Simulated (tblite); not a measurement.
Compound: C₄H₄FOSi (doublet state).
Z-matrix (Å and degrees, GFN2-xTB geometry), rows numbered from 1:
```
O 
C   1  1.2086
C   2  1.4395  1  137.14
C   3  1.3909  2   93.29  1   179.64
Si  4  1.7919  3  135.71  2  -179.69
F   5  1.6088  4  118.36  3   179.30
C   4  1.5314  3   92.70  2     0.17
H   3  1.0740  2  133.84  1    -0.23
H   5  1.4355  4  135.53  3    -0.46
H   7  1.0881  2  115.02  1   -63.91
H   7  1.0882  2  114.89  1    64.66
```

Calculated harmonic vibrations of the isolated species, GFN2-xTB (tblite), most abundant isotopes, no scaling. This tight-binding method is rough: wavenumbers can miss measured ones by several per cent, in bad cases by 10 to 20. Modes of hydrogen on silicon can be 10 to 20 % off. One conformer, not necessarily the lowest. Open shells enter through the occupations alone, without spin polarisation, and single modes of such species can be off by tens of per cent.

Harmonic wavenumbers (cm⁻¹): 78.6, 96.3, 106.0, 260.6, 266.0, 346.0, 481.6, 491.1, 498.8, 632.1, 736.2, 780.2, 834.3, 932.0, 971.7, 1018.3, 1034.6, 1143.2, 1170.8, 1197.8, 1423.3, 1447.6, 1792.8, 2514.9, 2999.7, 3010.2, 3124.0.

A = 8263, B = 1048, C = 935.9 MHz; mass 115.002 u (most abundant isotopes); point group Cs, symmetry number 1; spin multiplicity 2.

Q: Zero-point energy?

A: Half the sum of the wavenumbers: 14694 cm⁻¹ = 42.01 kcal/mol.

Q: What is S at 200 K and 1 bar for an ideal gas of classical rigid rotors and harmonic oscillators?

A: Translation 38.18, rotation 26.88, vibration 12.22, spin (R ln 2) 1.38: S = 78.7 cal/(mol K).

Q: And Cp and H(200 K) − H(0)?

A: Cp = 21.76 cal/(mol K), of which vibrations give 13.82 (their classical limit is 27 R = 53.7); H(200 K) − H(0) = 2.97 kcal/mol without the zero-point energy, 1.38 from vibrations.

Q: What must be added to the electronic energy to get the Gibbs energy at 200 K and 1 bar?

A: ZPE + [H(200 K) − H(0)] − T·S = 42.01 + 2.97 − 15.73 = 29.25 kcal/mol.

Q: Blend soft modes into free rotors: weight 1/[1 + (100 cm⁻¹/ν̃)⁴] for the oscillator and the rest for a rotor with moment μB/(μ + B), μ = h/(8π²ν), B = 10⁻⁴⁴ kg m². What vibrational entropy results?

A: 11.71 cal/(mol K) in place of 12.22, which changes −T·S at 200 K by +0.10 kcal/mol.

Q: Which modes carry the vibrational entropy at 200 K?

A: 78.6 cm⁻¹: 3.15; 96.3 cm⁻¹: 2.76; 106.0 cm⁻¹: 2.57; 260.6 cm⁻¹: 1.01; 266.0 cm⁻¹: 0.98; 346.0 cm⁻¹: 0.62 cal/(mol K); the other 21 give 1.15 together.

Hindered rotation and anharmonicity are outside this model. Other conformers, if any are populated, would add a mixing term that is left out.

Hardware: one thread of an Arm Neoverse V1 (shared host). Cost: 0.3 s of wall time. The figure is for the frequency step alone.
